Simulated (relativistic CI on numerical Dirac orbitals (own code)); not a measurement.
# Bk⁹⁰⁺: computed level list

These numbers are calculated, not measured: Dirac-Coulomb-Breit CI, orbitals from a KLI potential per configuration, a model potential for QED, unscaled Slater integrals (own radial code, finite nucleus).

Configurations in the expansion (outside the closed core 1s2): 2s2 2p3, 2s 2p4, 2p5, 2s2 2p2 3s, 2s2 2p2 3p, 2p4 3s, 2s2 2p2 3d, 2p4 3p, 2p4 3d, 2s 2p3 3s, 2s 2p3 3p, 2s 2p3 3d, 2s2 2p2 4s, 2s2 2p2 4p, 2s2 2p2 4d, 2s2 2p2 4f. Levels of other configurations are missing.

The lowest level is 2s2 2p3 2P°_3/2, with 50 % of that term; Hund's rules for 2s2 2p3 give 4S° with J = 3/2, of which the calculation keeps J, while another term leads.

| No. | Configuration | Term | J | E (Ry) | % | Next component (%) | Lifetime (s) |
| --- | --- | --- | --- | --- | --- | --- | --- |
| 1 | 2s2 2p3 | 2P° | 3/2 | 0.00 | 50 | 28 2D° |  |
| 2 | 2s2 2p3 | 4S° | 3/2 | 378.51 | 56 | 44 2D° | 8.67e-13 |
| 3 | 2s2 2p3 | 2D° | 5/2 | 379.94 | 100 |  | 4.69e-12 |
| 4 | 2s2 2p3 | 2P° | 1/2 | 386.31 | 100 |  | 1.63e-12 |
| 5 | 2s 2p4 | 4P | 5/2 | 418.97 | 68 | 32 2D | 1.90e-14 |
| 6 | 2s 2p4 | 2S | 1/2 | 430.75 | 66 | 23 4P | 5.69e-15 |
| 7 | 2s 2p4 | 2P | 3/2 | 430.88 | 54 | 34 2D | 2.95e-15 |
| 8 | 2s2 2p3 | 2P° | 3/2 | 766.58 | 50 | 28 2D° | 2.95e-13 |
| 9 | 2s 2p4 | 4P | 3/2 | 801.18 | 87 | 9 2D | 5.93e-15 |
| 10 | 2s 2p4 | 2D | 5/2 | 804.34 | 68 | 32 4P | 5.99e-15 |
| 11 | 2s 2p4 | 2P | 1/2 | 812.63 | 66 | 34 4P | 2.47e-15 |
| 12 | 2s 2p4 | 2D | 3/2 | 812.78 | 57 | 42 2P | 2.50e-15 |
| 13 | 2p5 | 2P° | 3/2 | 857.48 | 99 |  | 2.00e-15 |
| 14 | 2s2 2p2 3s | 4P | 1/2 | 1093.32 | 45 | 33 2S | 1.02e-15 |
| 15 | 2s2 2p2 3p | 2P° | 1/2 | 1105.55 | 48 | 37 4D° | 6.76e-14 |
| 16 | 2s 2p4 | 4P | 1/2 | 1194.56 | 43 | 34 2S | 2.90e-15 |
| 17 | 2s2 2p2 3p | 2P° | 3/2 | 1218.46 | 36 | 19 4D° | 2.88e-14 |
| 18 | 2s2 2p2 3d | 2D | 3/2 | 1227.29 | 44 | 31 4F | 1.24e-15 |
| 19 | 2p5 | 2P° | 1/2 | 1239.92 | 100 |  | 1.48e-15 |
| 20 | 2s2 2p2 3d | 2D | 5/2 | 1253.58 | 38 | 18 4D | 2.18e-16 |
| 21 | 2s2 2p2 3s | 4P | 3/2 | 1474.37 | 88 | 10 2P | 1.70e-15 |
| 22 | 2s2 2p2 3s | 2P | 1/2 | 1475.45 | 67 | 33 4P | 7.58e-16 |
| 23 | 2s2 2p2 3s | 2D | 5/2 | 1475.59 | 66 | 34 4P | 1.51e-15 |
| 24 | 2s2 2p2 3s | 2D | 3/2 | 1476.44 | 64 | 35 2P | 7.97e-16 |
| 25 | 2s2 2p2 3p | 4P° | 1/2 | 1486.27 | 50 | 28 4D° | 1.01e-13 |
| 26 | 2s2 2p2 3p | 4D° | 3/2 | 1486.63 | 53 | 23 2D° | 8.83e-14 |
| 27 | 2s2 2p2 3p | 2F° | 5/2 | 1487.35 | 51 | 30 2D° | 7.38e-14 |
| 28 | 2s2 2p2 3p | 2P° | 3/2 | 1493.21 | 43 | 25 2D° | 4.60e-14 |
| 29 | 2s 2p3 3s | 4P° | 5/2 | 1510.69 | 49 | 24 6S° | 2.01e-15 |
| 30 | 2s 2p3 3s | 2P° | 3/2 | 1514.08 | 35 | 23 4S° | 8.58e-16 |
| 31 | 2s 2p3 3s | 2P° | 1/2 | 1521.33 | 44 | 29 4D° | 7.20e-16 |
| 32 | 2s 2p3 3s | 2P° | 3/2 | 1522.63 | 40 | 22 4S° | 1.42e-15 |
| 33 | 2s 2p3 3p | 2D | 5/2 | 1523.79 | 27 | 21 4P | 5.53e-16 |
| 34 | 2s 2p3 3p | 4P | 3/2 | 1523.99 | 30 | 19 6P | 1.41e-15 |
| 35 | 2s 2p3 3p | 2P | 1/2 | 1533.47 | 37 | 29 4P | 4.88e-16 |
| 36 | 2s 2p3 3p | 2D | 3/2 | 1533.54 | 36 | 20 4F | 7.38e-16 |
| 37 | 2s2 2p2 4s | 4P | 1/2 | 1595.26 | 45 | 33 2S | 1.33e-15 |
| 38 | 2s2 2p2 3p | 4D° | 5/2 | 1598.36 | 51 | 36 4P° | 2.80e-14 |
| 39 | 2s2 2p2 3p | 2P° | 1/2 | 1598.71 | 37 | 29 4P° | 2.63e-14 |
| 40 | 2s2 2p2 3p | 2D° | 3/2 | 1599.04 | 53 | 30 2P° | 2.54e-14 |
| 41 | 2s2 2p2 3p | 2F° | 7/2 | 1599.28 | 66 | 34 4D° | 2.53e-14 |
| 42 | 2s2 2p2 4p | 2P° | 1/2 | 1600.22 | 47 | 37 4D° | 2.58e-15 |
| 43 | 2s2 2p2 3p | 4S° | 3/2 | 1601.97 | 35 | 28 2D° | 2.96e-14 |
| 44 | 2s2 2p2 3p | 2D° | 5/2 | 1602.53 | 68 | 14 2F° | 2.58e-14 |
| 45 | 2s2 2p2 3p | 2P° | 1/2 | 1605.36 | 86 | 8 4D° | 1.75e-14 |
| 46 | 2s2 2p2 3d | 4F | 5/2 | 1608.76 | 50 | 40 2F | 1.71e-15 |
| 47 | 2s2 2p2 3d | 4F | 3/2 | 1608.87 | 43 | 26 2P | 5.50e-16 |
| 48 | 2s2 2p2 3d | 4D | 1/2 | 1609.75 | 77 | 16 2P | 9.08e-16 |
| 49 | 2s2 2p2 3d | 2G | 7/2 | 1609.93 | 58 | 25 2F | 4.57e-15 |
| 50 | 2s2 2p2 3d | 2D | 5/2 | 1611.32 | 38 | 31 2F | 1.54e-16 |
| 51 | 2s2 2p2 3d | 2D | 3/2 | 1611.77 | 48 | 24 2P | 1.53e-16 |
| 52 | 2s2 2p2 3d | 2P | 1/2 | 1612.92 | 40 | 29 4P | 1.49e-16 |
| 53 | 2s2 2p2 3d | 4D | 7/2 | 1632.94 | 36 | 26 4F | 4.13e-14 |
| 54 | 2s2 2p2 3d | 2G | 9/2 | 1634.73 | 66 | 34 4F | 7.90e-13 |
| 55 | 2s2 2p2 3d | 2P | 3/2 | 1634.91 | 36 | 18 4P | 3.72e-16 |
| 56 | 2s 2p3 3p | 4D | 7/2 | 1635.38 | 36 | 17 6P | 2.90e-15 |
| 57 | 2s2 2p2 3d | 2F | 5/2 | 1635.42 | 44 | 18 2D | 2.51e-16 |
| 58 | 2s 2p3 3p | 2P | 3/2 | 1636.32 | 24 | 21 4P | 6.26e-16 |
| 59 | 2s2 2p2 3d | 2D | 5/2 | 1636.35 | 41 | 28 4P | 1.77e-16 |
| 60 | 2s2 2p2 3d | 2F | 7/2 | 1637.40 | 70 | 12 4F | 1.41e-16 |
| 61 | 2s 2p3 3p | 4P | 5/2 | 1638.36 | 31 | 25 2D | 5.13e-16 |
| 62 | 2s2 2p2 3d | 2D | 3/2 | 1638.51 | 57 | 27 2P | 2.04e-16 |
| 63 | 2s 2p3 3p | 2P | 1/2 | 1638.57 | 36 | 20 4P | 5.25e-16 |
| 64 | 2s2 2p2 3d | 2P | 1/2 | 1638.82 | 44 | 33 2S | 2.23e-16 |
| 65 | 2s 2p3 3d | 4D° | 5/2 | 1645.12 | 29 | 19 4F° | 1.79e-15 |
| 66 | 2s 2p3 3p | 2D | 5/2 | 1645.46 | 34 | 29 4P | 1.16e-15 |
| 67 | 2s 2p3 3d | 4D° | 3/2 | 1645.82 | 30 | 20 6D° | 9.09e-16 |
| 68 | 2s 2p3 3d | 2F° | 7/2 | 1645.87 | 28 | 21 4F° | 4.06e-15 |
| 69 | 2s 2p3 3d | 4P° | 1/2 | 1646.58 | 47 | 23 6D° | 1.88e-15 |
| 70 | 2s2 2p2 4p | 2P° | 3/2 | 1646.74 | 36 | 19 4D° | 5.89e-15 |

Energies count from the lowest computed level; ° marks odd parity; lifetimes are radiative, by E1, M1, E2, M2 decay to levels of this space only.

The mean weight of the leading LS term, summed over parents, in these 70 levels is 52 %, and that of the leading jj configuration (from the same eigenvectors) 97 %, so jj coupling describes them better and the LS labels are nominal.

At this charge energies of transitions that change n are usually good to better than 1 %, and those within a shell (Δn = 0) to a few per cent.

LS names give the leading component of a level, which can be under half, so a name can repeat, a term be missing and a line seem to break the LS rules.

Cost: the calculation behind this took 0.47 s of wall time on one thread (processor not recorded).
